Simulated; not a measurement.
# Molecular dynamics of Al18SiH4

input.yaml

```yaml
crystal:
  lattice:
    - [12.15, 0.0, 0.0]
    - [0.0, 5.727565, 0.0]
    - [0.0, 0.0, 17.863782]
  atoms:
    - { symbol: Al, position: [0.0, 0.0, 0.0559792] }
    - { symbol: Al, position: [0.3333333, 0.0, 0.0559792] }
    - { symbol: Al, position: [0.6666667, 0.0, 0.0559792] }
    - { symbol: Al, position: [0.0, 0.5, 0.0559792] }
    - { symbol: Al, position: [0.3333333, 0.5, 0.0559792] }
    - { symbol: Al, position: [0.6666667, 0.5, 0.0559792] }
    - { symbol: Al, position: [0.1666667, 0.25, 0.1361353] }
    - { symbol: Al, position: [0.5, 0.25, 0.1361353] }
    - { symbol: Al, position: [0.8333333, 0.25, 0.1361353] }
    - { symbol: Al, position: [0.1666667, 0.75, 0.1361353] }
    - { symbol: Al, position: [0.5, 0.75, 0.1361353] }
    - { symbol: Al, position: [0.8333333, 0.75, 0.1361353] }
    - { symbol: Al, position: [0.0, 0.0, 0.2162914] }
    - { symbol: Al, position: [0.3333333, 0.0, 0.2162914] }
    - { symbol: Al, position: [0.6666667, 0.0, 0.2162914] }
    - { symbol: Al, position: [0.0, 0.5, 0.2162914] }
    - { symbol: Al, position: [0.3333333, 0.5, 0.2162914] }
    - { symbol: Al, position: [0.6666667, 0.5, 0.2162914] }
    - { symbol: Si, position: [0.7690744, 0.1713266, 0.52298] }
    - { symbol: H, position: [0.8527139, 0.3383456, 0.4953912] }
    - { symbol: H, position: [0.659169, 0.2414368, 0.4953912] }
    - { symbol: H, position: [0.7954289, -0.0656255, 0.4953912] }
    - { symbol: H, position: [0.7690744, 0.1713266, 0.6058292] }
basis:
  ecutwfc: 420.0
kpoints:
  mp_grid: { grid: [1, 2, 1] }
hamiltonian:
  xc: lda
  pseudopotentials: { kind: paw, paw: { folder: soft_1 } }
scf:
  occupations: { method: fermi_dirac, width: 0.05 }
  lower_state_search: "off"
  max_iter: 76
md:
  timestep: 0.75
  n_steps: 200
  ensemble: nve
  initial_velocities: zero
  seed: 437621
  initial_site_velocities:
    - { site: 18, velocity: [0.0, 0.0, -0.007751] }
    - { site: 19, velocity: [0.0, 0.0, -0.007751] }
    - { site: 20, velocity: [0.0, 0.0, -0.007751] }
    - { site: 21, velocity: [0.0, 0.0, -0.007751] }
    - { site: 22, velocity: [0.0, 0.0, -0.007751] }
  constraints: [{ sites: [0, 1, 2, 3, 4, 5] }]
```

Command:

```bash
$ dft run input.yaml --threads 1 --pin off --max-ram 3072MiB --backend cpu --events-out ev --progress --plain --runs-dir out
```

It starts from an unrelaxed structure (largest force component 0.31 eV/Å).

Output, in part (step lines):

```
md step     0: t =     0.00 fs  T =    45.5 K  F+E_penalty+E_count = -9890.09754938 eV  E_kin = 0.099991 eV  conserved = -9889.99755878 eV  (13 SCF iters)
md step     1: t =     0.75 fs  T =    45.8 K  F+E_penalty+E_count = -9890.09829423 eV  E_kin = 0.100722 eV  conserved = -9889.99757199 eV  (5 SCF iters)
md step     2: t =     1.50 fs  T =    46.6 K  F+E_penalty+E_count = -9890.10002349 eV  E_kin = 0.102417 eV  conserved = -9889.99760640 eV  (6 SCF iters)
md step     3: t =     2.25 fs  T =    47.6 K  F+E_penalty+E_count = -9890.10219866 eV  E_kin = 0.104550 eV  conserved = -9889.99764826 eV  (7 SCF iters)
md step     4: t =     3.00 fs  T =    48.5 K  F+E_penalty+E_count = -9890.10416393 eV  E_kin = 0.106483 eV  conserved = -9889.99768123 eV  (7 SCF iters)
md step     5: t =     3.75 fs  T =    49.0 K  F+E_penalty+E_count = -9890.10539803 eV  E_kin = 0.107705 eV  conserved = -9889.99769341 eV  (3 SCF iters)
md step     6: t =     4.50 fs  T =    49.2 K  F+E_penalty+E_count = -9890.10570225 eV  E_kin = 0.108021 eV  conserved = -9889.99768133 eV  (2 SCF iters)
md step     7: t =     5.25 fs  T =    49.0 K  F+E_penalty+E_count = -9890.10525875 eV  E_kin = 0.107608 eV  conserved = -9889.99765028 eV  (3 SCF iters)
[... lines left out ...]
md step   200: t =   150.00 fs  T =   183.2 K  F+E_penalty+E_count = -9890.40017860 eV  E_kin = 0.402476 eV  conserved = -9889.99770256 eV  (8 SCF iters)
```

The steps, from the saved trajectory:

| time (fs) | T (K) | potential energy less start (eV) | conserved less start (meV/atom) |
| --- | --- | --- | --- |
| 0 | 46 | 0.000 | 0.00 |
| 4.5 | 49 | -0.008 | -0.01 |
| 9 | 51 | -0.011 | 0.00 |
| 13.5 | 56 | -0.023 | 0.00 |
| 18 | 64 | -0.040 | 0.00 |
| 22.5 | 70 | -0.054 | 0.00 |
| 27 | 83 | -0.082 | -0.01 |
| 31.5 | 93 | -0.103 | 0.00 |
| 36 | 108 | -0.136 | 0.00 |
| 40.5 | 122 | -0.169 | 0.00 |
| 45 | 138 | -0.203 | 0.00 |
| 49.5 | 157 | -0.245 | -0.01 |
| 54 | 171 | -0.276 | 0.00 |
| 58.5 | 189 | -0.315 | -0.01 |
| 63 | 199 | -0.338 | 0.00 |
| 67.5 | 207 | -0.355 | 0.00 |
| 72 | 211 | -0.363 | -0.01 |
| 76.5 | 207 | -0.355 | 0.00 |
| 81 | 205 | -0.350 | -0.01 |
| 85.5 | 195 | -0.329 | 0.00 |
| 90 | 187 | -0.312 | 0.00 |
| 94.5 | 178 | -0.291 | 0.00 |
| 99 | 168 | -0.269 | 0.00 |
| 103.5 | 162 | -0.257 | -0.01 |
| 108 | 154 | -0.239 | 0.00 |
| 112.5 | 152 | -0.235 | 0.00 |
| 117 | 150 | -0.229 | 0.00 |
| 121.5 | 150 | -0.230 | 0.00 |
| 126 | 153 | -0.237 | -0.01 |
| 130.5 | 155 | -0.241 | 0.00 |
| 135 | 162 | -0.257 | -0.01 |
| 139.5 | 166 | -0.265 | 0.00 |
| 144 | 174 | -0.282 | 0.00 |
| 148.5 | 180 | -0.296 | 0.00 |

The run went to its last step. The conserved energy stayed within 0.0072 meV per atom of its start (net change -0.0063 meV per atom), so the integration is sound. A run of 0.15 ps of so small a system gives no equilibrium averages. Limits of this set-up: coarse k mesh, thin slab, slab without dipole correction, no dispersion correction for a molecule that may bind weakly, PAW files made for another functional, a typed lattice constant that wasn't relaxed here.

Mean squared displacements from the first frame to the last: Al 0.09 Å², Si 1.90 Å², H 1.93 Å².

Last frame:

```xyz
23
Lattice="12.1500 0.0000 0.0000 0.0000 5.7276 0.0000 0.0000 0.0000 17.8638" Properties=species:S:1:pos:R:3
Al 0.000 0.000 1.000
Al 4.050 0.000 1.000
Al 8.100 0.000 1.000
Al 0.000 2.864 1.000
Al 4.050 2.864 1.000
Al 8.100 2.864 1.000
Al 2.022 1.431 2.727
Al 6.084 1.431 2.734
Al 10.121 1.432 2.729
Al 2.019 4.296 2.739
Al 6.085 4.296 2.736
Al 10.121 4.295 2.730
Al -0.017 -0.003 4.295
Al 4.053 0.002 4.272
Al 8.117 -0.002 4.326
Al -0.015 2.865 4.296
Al 4.054 2.861 4.273
Al 8.113 2.863 4.319
Si 9.342 0.984 7.963
H 10.353 1.970 7.465
H 8.001 1.333 7.395
H 9.723 -0.389 7.501
H 9.284 1.022 9.454
```

Run time: 23 min on 1 thread of Intel(R) Xeon(R) Platinum 8259CL CPU @ 2.50GHz (Skylake/Cascade Lake), on a shared host, peak memory 1.1 GiB.
